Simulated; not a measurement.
Cd+, 47 electrons, occupied as [Kr] 4d10 5s1.

Calculated with a radial shooting solver on a logarithmic mesh with Libxc functionals: scalar-relativistic Kohn-Sham, exchange-only LDA, spin-polarised, spherical densities, point nucleus; open shells are filled with parallel spins first (spin-orbit coupling, left out, can overturn this in heavy ions).

Energy parts (eV):
| part | energy |
|---|---|
| total | -151968.648 |
| kinetic | 158187.932 |
| electron-nucleus | -367378.236 |
| Hartree | 61151.044 |
| exchange | -3929.388 |

Orbitals (lengths in bohr, moments of r in powers of bohr):
| orbital | occ. | eigenvalue (eV) | <r^4> |
|---|---|---|---|
| 1s up | 1 | -26499.53 | 4.077e-06 |
| 1s down | 1 | -26499.50 | 4.077e-06 |
| 2s down | 1 | -3940.790 | 0.0007197 |
| 2s up | 1 | -3940.788 | 0.0007197 |
| 2p up | 3 | -3538.947 | 0.0005157 |
| 2p down | 3 | -3538.945 | 0.0005157 |
| 3s up | 1 | -739.7087 | 0.03326 |
| 3s down | 1 | -739.6935 | 0.03326 |
| 3p up | 3 | -607.8959 | 0.03540 |
| 3p down | 3 | -607.8814 | 0.03540 |
| 3d up | 5 | -400.9431 | 0.03328 |
| 3d down | 5 | -400.9351 | 0.03328 |
| 4s up | 1 | -113.1341 | 1.160 |
| 4s down | 1 | -113.1235 | 1.155 |
| 4p up | 3 | -74.3206 | 1.783 |
| 4p down | 3 | -74.2782 | 1.764 |
| 4d up | 5 | -19.3502 | 8.418 |
| 4d down | 5 | -19.0551 | 7.638 |
| 5s up | 1 | -12.9085 | 102.4 |
| 5s down | 0 | -11.5035 | 103.0 |

The highest occupied level is 5s up at -12.908 eV. Spin moment in Bohr magnetons: 1. The density falls to 0.001 e/bohr^3 at r = 3.88 bohr. Summed over all electrons, <r^2> = 38.71 bohr^2, which gives a Langevin (diamagnetic) susceptibility term of -30.7 x 10^-6 cm^3/mol. For comparison, the ionisation energy in NIST's Atomic Spectra Database is 16.908 eV (measured). In exact Kohn-Sham theory the highest level is minus the ionisation energy, but local and semilocal functionals leave it too shallow, through self-interaction and a potential that decays too fast; potentials with the right tail come closer.

Cost: the run behind this needed 0.23 s of wall time on one thread (processor not recorded).
